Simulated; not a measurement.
`C[CH2][AlH2]` + `CCN` → `NCC[CH2][AlH2]` + CH₄  (formal exchange of groups at a C–C bond)

Isolated molecules relaxed with PBE0-D4/def2-TZVP; ΔE leaves out vibrations. CBS: MP2 limit from def2 TZ/QZ plus the TZ coupled-cluster correction, frozen cores. This one scheme is used for every species. DFT in def2-TZVPP. B3LYP here is the variant with VWN-RPA as its local correlation; programs differ in this. One conformer a species, not always the lowest.

```csv
species,B3LYP energy (Eh)
`C[CH2][AlH2]`,-322.90296
`CCN`,-135.23646
`NCC[CH2][AlH2]`,-417.60175
CH₄,-40.53912
```

Question: Work out ΔE.

Answer: ΔE = (-417.60175) + (-40.53912) − (-322.90296) − (-135.23646) = -0.00145 Eh = -3.8 kJ/mol. CCSD(T)/CBS gives -12.1 kJ/mol.

Largest T1 diagnostic among the species: 0.010.

In def2-TZVPP, CCSD(T) changes the Hartree–Fock value by −15.6 kJ/mol (the triples alone add −3.0 kJ/mol) and MP2 changes it by −17.5 kJ/mol. The D4 term adds −7.8 kJ/mol with B3LYP and −4.5 kJ/mol with PBE0; it sums over pairs of atoms, weighted by their polarisabilities, and B3LYP, whose exchange is more repulsive, gets the larger term.

Wall-clock times of runs on species here (5 to 15 atoms): PBE0-D4/def2-TZVPP single point (4 runs), 0.25 to 4.4 s each on 2 to 4 threads; PBE0-D4/def2-TZVP vibrational analysis (3 runs), 1.7 to 58 s each on 2 threads. The processor was Arm Neoverse V1 (where recorded). Some hosts were shared with other jobs. The program was a development build.
